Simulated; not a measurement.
`C=CCCCCCCCCCS` was relaxed with r2SCAN-D4 (def2-SVP) in these states: charge +1 doublet, neutral singlet. The geometries follow in no particular order.

A:

```xyz
34

C    -3.816    0.414    4.916
C    -3.328    1.154    3.875
C    -2.766    0.594    2.631
C    -1.269    0.979    2.456
C    -0.696    0.428    1.152
C     0.780    0.795    0.985
C     1.441    0.159   -0.246
C     0.857    0.627   -1.578
C     1.668    0.206   -2.809
C     1.699   -1.311   -3.021
C     2.433   -1.658   -4.324
S     2.429   -3.433   -4.692
H    -4.237    0.891    5.805
H    -3.812   -0.681    4.883
H    -3.331    2.249    3.968
H    -2.888   -0.500    2.596
H    -3.312    1.023    1.767
H    -0.700    0.590    3.317
H    -1.169    2.078    2.482
H    -0.807   -0.672    1.133
H    -1.289    0.816    0.305
H     0.882    1.895    0.933
H     1.338    0.479    1.884
H     2.519    0.404   -0.219
H     1.370   -0.940   -0.158
H    -0.182    0.268   -1.692
H     0.800    1.731   -1.580
H     1.233    0.688   -3.702
H     2.703    0.586   -2.725
H     2.202   -1.810   -2.175
H     0.670   -1.708   -3.063
H     1.951   -1.193   -5.198
H     3.482   -1.316   -4.296
H     3.145   -3.830   -3.609
```

B:

Cartesian coordinates in Å:
```
C -2.9481 0.2979 5.4852
C -2.6413 -0.5592 4.5045
C -1.5414 -0.3770 3.5043
C -2.0518 -0.2971 2.0607
C -0.9340 -0.1445 1.0330
C -1.4481 -0.0614 -0.4036
C -0.3649 0.2029 -1.4510
C 0.6812 -0.9074 -1.5628
C 1.6575 -0.7402 -2.7284
C 2.5489 0.4981 -2.6242
C 3.5592 0.5817 -3.7614
S 4.7014 2.0067 -3.6562
H -3.7770 0.1106 6.1739
H -2.3792 1.2239 5.6301
H -3.2486 -1.4690 4.3869
H -0.9621 0.5318 3.7473
H -0.8344 -1.2265 3.5796
H -2.7576 0.5494 1.9748
H -2.6408 -1.2045 1.8286
H -0.3442 0.7644 1.2630
H -0.2323 -0.9926 1.1378
H -1.9802 -0.9994 -0.6535
H -2.2074 0.7396 -0.4636
H -0.8444 0.3403 -2.4382
H 0.1284 1.1647 -1.2178
H 1.2585 -0.9771 -0.6226
H 0.1586 -1.8762 -1.6707
H 2.3005 -1.6377 -2.7903
H 1.0916 -0.7062 -3.6794
H 1.9308 1.4138 -2.6269
H 3.0884 0.4965 -1.6598
H 4.2227 -0.2996 -3.7549
H 3.0545 0.5904 -4.7423
H 3.7555 2.9630 -3.8021
```

Problem. Judge from the bond lengths which geometry belongs to which state (an estimate).

Solution. A is the charge +1 doublet (C1–C2 1.367 Å, C2–C3 1.475 Å, C3–C4 1.555 Å); B is the neutral singlet (C1–C2 1.338 Å, C2–C3 1.498 Å, C3–C4 1.533 Å).

At r2SCAN-D4/def2-SVP the gap within one spin of the relaxed charge 1 doublet nearly closes, so an electron or hole may be smeared out by delocalisation error.

Run times: of two timed runs behind this (r2SCAN-D4/def2-SVP relaxation; inputs of 34 atoms), the shorter took 49 s of wall time and the longer 1.8 min, on 4 threads of Arm Neoverse V2. Launch command: `dft run in.yaml --threads 4 --pin off --events-out ev --progress --plain --max-ram 6963MiB`. The hosts were shared with other jobs. The program was a development build.
